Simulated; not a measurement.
Program: an electronic-structure code.

Input file:

```yaml
crystal:
  periodic: [false, false, false]
  atoms:
    - { symbol: Se, position_ang: [-0.639612, 0.361034, -1.571231] }
    - { symbol: C, position_ang: [-0.297738, 0.361698, 0.173506] }
    - { symbol: C, position_ang: [0.70961, -0.465795, 0.772712] }
    - { symbol: O, position_ang: [0.442408, -1.627963, 1.10144] }
    - { symbol: H, position_ang: [-1.854416, 1.256455, -1.568495] }
    - { symbol: H, position_ang: [1.681948, 0.050471, 1.045868] }
magnetization:
  spin_polarized: true
basis:
  gaussian: { orbitals: def2-SVP }
hamiltonian:
  xc: pbe
neb:
  order_check: false
  images: 7
  f_tol: 0.2
  max_iterations: 8
  final_atoms:
    - { symbol: Se, position_ang: [-1.28913369, -0.568447, -1.6899461] }
    - { symbol: C, position_ang: [-0.38869807, 0.34050008, -0.46483285] }
    - { symbol: C, position_ang: [0.49440963, -0.28258173, 0.57355256] }
    - { symbol: O, position_ang: [0.68986321, -1.47554811, 0.70508198] }
    - { symbol: H, position_ang: [-0.45143286, 1.44733738, -0.42595812] }
    - { symbol: H, position_ang: [0.98719178, 0.47463938, 1.25590252] }
  initial_path:
    images:
      - { positions_ang: [[-0.639612, 0.361034, -1.571231], [-0.297738, 0.361698, 0.173506], [0.70961, -0.465795, 0.772712], [0.442408, -1.627963, 1.10144], [-1.854416, 1.256455, -1.568495], [1.681948, 0.050471, 1.045868]] }
      - { positions_ang: [[-0.69018158, 0.38278203, -1.64656169], [-0.26903559, 0.21675446, 0.06630225], [0.71170473, -0.39440376, 0.75894306], [0.28934974, -1.5027036, 1.01626489], [-1.66997121, 1.12646011, -1.31680785], [1.67033391, 0.10701076, 1.07565935]] }
      - { positions_ang: [[-0.74075117, 0.40453006, -1.72189238], [-0.24033319, 0.07181092, -0.0409015], [0.71379947, -0.32301252, 0.74517411], [0.13629148, -1.3774442, 0.93108978], [-1.48552642, 0.99646523, -1.06512071], [1.65871982, 0.16355052, 1.1054507]] }
      - { positions_ang: [[-0.79132075, 0.42627809, -1.79722307], [-0.21163078, -0.07313262, -0.14810525], [0.7158942, -0.25162128, 0.73140517], [-0.01676677, -1.2521848, 0.84591467], [-1.30108163, 0.86647034, -0.81343356], [1.64710574, 0.22009028, 1.13524205]] }
      - { positions_ang: [[-0.84189034, 0.44802612, -1.87255377], [-0.18292838, -0.21807617, -0.255309], [0.71798894, -0.18023004, 0.71763623], [-0.16982503, -1.1269254, 0.76073955], [-1.11663684, 0.73647545, -0.56174642], [1.63549165, 0.27663004, 1.1650334]] }
      - { positions_ang: [[-0.95370117, 0.19390784, -1.82690185], [-0.2343708, -0.07843211, -0.30768996], [0.66209411, -0.20581796, 0.68161531], [0.04509703, -1.21408108, 0.74682516], [-0.95033585, 0.91419094, -0.52779934], [1.47341668, 0.32613237, 1.18775068]] }
      - { positions_ang: [[-1.06551201, -0.06021044, -1.78124993], [-0.28581322, 0.06121196, -0.36007092], [0.60619928, -0.23140589, 0.6455944], [0.26001909, -1.30123676, 0.73291077], [-0.78403485, 1.09190642, -0.49385227], [1.31134171, 0.37563471, 1.21046796]] }
      - { positions_ang: [[-1.17732285, -0.31432872, -1.73559801], [-0.33725565, 0.20085602, -0.41245189], [0.55030446, -0.25699381, 0.60957348], [0.47494115, -1.38839243, 0.71899637], [-0.61773385, 1.2696219, -0.45990519], [1.14926675, 0.42513705, 1.23318524]] }
      - { positions_ang: [[-1.28913369, -0.568447, -1.6899461], [-0.38869807, 0.34050008, -0.46483285], [0.49440963, -0.28258173, 0.57355256], [0.68986321, -1.47554811, 0.70508198], [-0.45143286, 1.44733738, -0.42595812], [0.98719178, 0.47463938, 1.25590252]] }
  n_images: 5
```

Launched with:

```bash
$ dft run input.yaml --threads 2 --pin off --max-ram 3072MiB --backend cpu --events-out ev --progress --plain --runs-dir out
```

**Question.** What happens when this is run?

**Answer.** The program refused the input.

```
Error: YAML parse error: error: line 39 column 3: unknown field `n_images`, expected one of images, spring, climbing, order_check, relax_end_points, f_tol, exx_force_gate, max_iterations, max_displacement, density_extrapolation, optimiser, initial_path, freeze_fraction, magnetization_jump, magnetization_bend, levels_near_fermi, parallel_images, constraints, final_atoms
  --> <input>:39:3
   |
37 |       - { positions_ang: [[-1.17732285, -0.31432872, -1.73559801], …
38 |       - { positions_ang: [[-1.28913369, -0.568447, -1.6899461], [-0…
39 |   n_images: 5
   |   ^ unknown field `n_images`, expected one of images, spring, climbing, order_check, relax_end_points, f_tol, exx_force_gate, max_iterations, max_displacement, density_extrapolation, optimiser, initial_path, freeze_fraction, magnetization_jump, magnetization_bend, levels_near_fermi, parallel_images, constraints, final_atoms
```

Run time: the PBE/def2-SVP path search behind this (6 atoms in its input) lasted 0.03 s of wall time on 2 threads of AMD EPYC 7B13 (Zen 3). The host was shared, so the time is rough. The program was a development build.
